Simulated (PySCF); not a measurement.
Isomers of C7H10N2S, mass 154.056 u with the commonest isotopes. The calculation used PBE0/pcSseg-1 in PySCF (dipole) on a GFN2-xTB geometry, gas phase. One conformer each, none proved a minimum here; rigid rotors.

Problem. Order these by rotational constant C, largest first.
A. `[CH2:1]=[CH:2][n:3]1[n:4][c:5]([CH3:6])[cH:7][c:8]1[S:9][CH3:10]` with C1–C2–N3–N4 0°, C7–C8–S9–C10 -1°
B. `[CH3:1][CH2:2][c:3]1[cH:4][cH:5][n:6][n:7][c:8]1[S:9][CH3:10]` with C1–C2–C3–C4 95°, N7–C8–S9–C10 1°
C. `[CH3:1][S:2][c:3]1[cH:4][cH:5][n:6][n:7]1[CH:8]1[CH2:9][CH2:10]1` with C1–S2–C3–C4 2°, N6–N7–C8–C9 36°
D. `[CH2:1]=[CH:2][CH2:3][n:4]1[cH:5][c:6]([S:7][CH3:8])[cH:9][n:10]1` with C1–C2–C3–N4 124°, C2–C3–N4–C5 -64°, C5–C6–S7–C8 -179°
E. `[CH3:1][S:2][c:3]1[cH:4][n:5][n:6][c:7]([CH3:8])[c:9]1[CH3:10]` with C1–S2–C3–C4 1°

Solution. B (682.3 MHz), C (640.9 MHz), E (618.9 MHz), A (595.3 MHz), D (482.5 MHz).

Problem. Order these by rotational constant B, largest first.
A. `[CH2:1]=[CH:2][n:3]1[n:4][c:5]([CH3:6])[cH:7][c:8]1[S:9][CH3:10]` with C1–C2–N3–N4 0°, C7–C8–S9–C10 -1°
B. `[CH3:1][CH2:2][c:3]1[cH:4][cH:5][n:6][n:7][c:8]1[S:9][CH3:10]` with C1–C2–C3–C4 95°, N7–C8–S9–C10 1°
C. `[CH2:1]=[CH:2][CH2:3][n:4]1[cH:5][c:6]([S:7][CH3:8])[cH:9][n:10]1` with C1–C2–C3–N4 124°, C2–C3–N4–C5 -64°, C5–C6–S7–C8 -179°
D. `[CH3:1][S:2][c:3]1[cH:4][n:5][n:6][c:7]([CH3:8])[c:9]1[CH3:10]` with C1–S2–C3–C4 1°

Solution. B (1187 MHz), A (1000.0 MHz), D (856.2 MHz), C (544.9 MHz).

Problem. Order these by radius of gyration √(Σ m r²/M), largest first.
A. `[CH2:1]=[CH:2][CH2:3][n:4]1[cH:5][c:6]([S:7][CH3:8])[cH:9][n:10]1` with C1–C2–C3–N4 124°, C2–C3–N4–C5 -64°, C5–C6–S7–C8 -179°
B. `[CH3:1][S:2][c:3]1[cH:4][n:5][n:6][c:7]([CH3:8])[c:9]1[CH3:10]` with C1–S2–C3–C4 1°
C. `[CH2:1]=[CH:2][n:3]1[n:4][c:5]([CH3:6])[cH:7][c:8]1[S:9][CH3:10]` with C1–C2–N3–N4 0°, C7–C8–S9–C10 -1°
D. `[CH3:1][CH2:2][c:3]1[cH:4][cH:5][n:6][n:7][c:8]1[S:9][CH3:10]` with C1–C2–C3–C4 95°, N7–C8–S9–C10 1°

Solution. A (2.635 Å), C (2.352 Å), B (2.309 Å), D (2.227 Å).

```tsv
SMILES	point group	Ia (u·Å²)	Ib (u·Å²)	Ic (u·Å²)	κ	μa (D)	μb (D)	μc (D)
CSc1cnnc(C)c1C	near Cs	235.81	590.25	816.55	-0.69	2.62	2.93	0.00
CCc1ccnnc1SC	C1	361.21	425.89	740.72	0.41	1.33	2.54	0.41
C=CCn1cc(SC)cn1	C1	163.86	927.48	1047.35	-0.95	0.80	0.50	0.12
CSc1ccnn1C1CC1	near Cs	251.42	580.02	788.49	-0.66	1.97	1.00	0.03
C=Cn1nc(C)cc1SC	near Cs	349.98	505.40	848.99	-0.05	2.28	1.67	0.00
```

Cost: 5 timed runs behind this (PBE0/pcSseg-1 NMR shielding; inputs of 20 atoms) needed 43 s to 2.7 min of wall time each (median 47 s), on one thread of various AMD EPYC, Arm Neoverse and Intel Xeon processors (where recorded). Some hosts were shared with other jobs.
